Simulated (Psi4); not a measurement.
HO4S, doublet, at a GFN2-xTB geometry of the parent state (a state made from the parent by changing its charge; the spin is typed, not shown lowest); PBE0/STO-3G run with Psi4 1.11.

The Psi4 input:
```
memory 2 GB

molecule mol {
0 2
O     1.389920   -0.281761   -0.581483
S    -0.134456    0.024009    0.020263
O     0.121200   -0.014390    1.458586
O    -0.970632   -1.053488   -0.469618
O    -0.493940    1.335434   -0.483789
H     1.778901   -0.270498    0.286219
}

set {
  basis sto-3g
  reference uks
}

energy('pbe0')
print_variables()
```

It wrote (shortened):

```
   => Loading Basis Set <=

    Name: STO-3G
    Role: ORBITAL
    Keyword: BASIS

         ---------------------------------------------------------
                                   SCF
               by Justin Turney, Rob Parrish, Andy Simmonett
                          and Daniel G. A. Smith
                              UKS Reference
         ---------------------------------------------------------

  ==> Geometry <==

    Molecular point group: c1
    Full point group: C1

    Geometry (in Angstrom), charge = 0, multiplicity = 2:

       Center              X                  Y                   Z               Mass
    ------------   -----------------  -----------------  -----------------  -----------------
         O            1.408087209660    -0.284522925217    -0.578552219068    15.994914619570
         S           -0.116288790340     0.021247074783     0.023193780932    31.972071174400
         O            0.139367209660    -0.017151925217     1.461516780932    15.994914619570
         O           -0.952464790340    -1.056249925217    -0.466687219068    15.994914619570
         O           -0.475772790340     1.332672074783    -0.480858219068    15.994914619570
         H            1.797068209660    -0.273259925217     0.289149780932     1.007825032230

  Running in c1 symmetry.

  Rotational constants: A =      0.17936  B =      0.16720  C =      0.16565 [cm^-1]
  Rotational constants: A =   5377.19765  B =   5012.54956  C =   4966.15731 [MHz]
  Nuclear repulsion =  277.038613257726468

  Charge       = 0
  Multiplicity = 2
  Electrons    = 49
  Nalpha       = 25
  Nbeta        = 24

  ==> Algorithm <==

  SCF Algorithm Type is DF.
  DIIS enabled.
  MOM disabled.
  Fractional occupation disabled.
  Guess Type is SAD.
  Energy threshold   = 1.00e-06
  Density threshold  = 1.00e-06
  Integral threshold = 1.00e-12

  ==> Primary Basis <==

  Basis Set: STO-3G
    Blend: STO-3G
    Number of shells: 18
    Number of basis functions: 30
    Number of Cartesian functions: 30
    Spherical Harmonics?: true
    Max angular momentum: 1

  ==> DFT Potential <==

   => LibXC <=

    Version 7.1.2
    S. Lehtola, C. Steigemann, M. J. T. Oliveira, and M. A. L. Marques,  SoftwareX 7, 1–5 (2018) (10.1016/j.softx.2017.11.002)

   => Composite Functional: PBE0 <=

    PBE0 Hyb-GGA Exchange-Correlation Functional

    C. Adamo and V. Barone,  J. Chem. Phys. 110, 6158 (1999) (10.1063/1.478522)
[...]
      Ntotal   =   49.0000060405 ; deviation = 6.041e-06

   @Spin Contamination Metric:   7.320071752E-03
   @S^2 Expected:                7.500000000E-01
   @S^2 Observed:                7.573200718E-01
   @S   Expected:                5.000000000E-01
   @S   Observed:                5.000000000E-01

    Orbital Energies [Eh]
    ---------------------

    Alpha Occupied:

[...]
      25A     -0.203620

    Alpha Virtual:

[...]
    Beta Occupied:

[...]
    Beta Virtual:

[...]
    Final Occupation by Irrep:
              A
    DOCC [    24 ]
    SOCC [     1 ]
    NA   [    25 ]
    NB   [    24 ]

  @DF-UKS Final Energy:  -690.18425268349540

   => Energetics <=

    Nuclear Repulsion Energy =            277.0386132577264675
    One-Electron Energy =               -1505.1667148803026066
    Two-Electron Energy =                 583.7783552589879719
    DFT Exchange-Correlation Energy =     -45.8345063199071632
    Empirical Dispersion Energy =           0.0000000000000000
    VV10 Nonlocal Energy =                  0.0000000000000000
    Total Energy =                       -690.1842526834954015

  UHF NO Occupations:
  HONO-2 :   23  A 1.9985572
  HONO-1 :   24  A 1.9979860
  HONO-0 :   25  A 1.0000000
  LUNO+0 :   26  A 0.0020140
  LUNO+1 :   27  A 0.0014428
  LUNO+2 :   28  A 0.0001789
  LUNO+3 :   29  A 0.0000255

Computation Completed

Properties will be evaluated at   0.000000,   0.000000,   0.000000 [a0]

Properties computed using the SCF density matrix

 Multipole Moments:

 ------------------------------------------------------------------------------------
     Multipole            Electronic (a.u.)      Nuclear  (a.u.)        Total (a.u.)
 ------------------------------------------------------------------------------------

 L = 1.  Multiply by 2.5417464519 to convert [e a0] to [Debye]
 Dipole X            :         -1.3570486            1.6822007            0.3251521
 Dipole Y            :          0.2399609           -0.2557335           -0.0157726
 Dipole Z            :         -0.0018450            0.2713708            0.2695258
 Magnitude           :                                                    0.4226308

 ------------------------------------------------------------------------------------

  Variable Map:
  ----------------------------------------------------------------------------
[...]
  Array Variable Map:
  ----------------------------------------------------------------------------
[...]
[...]
```
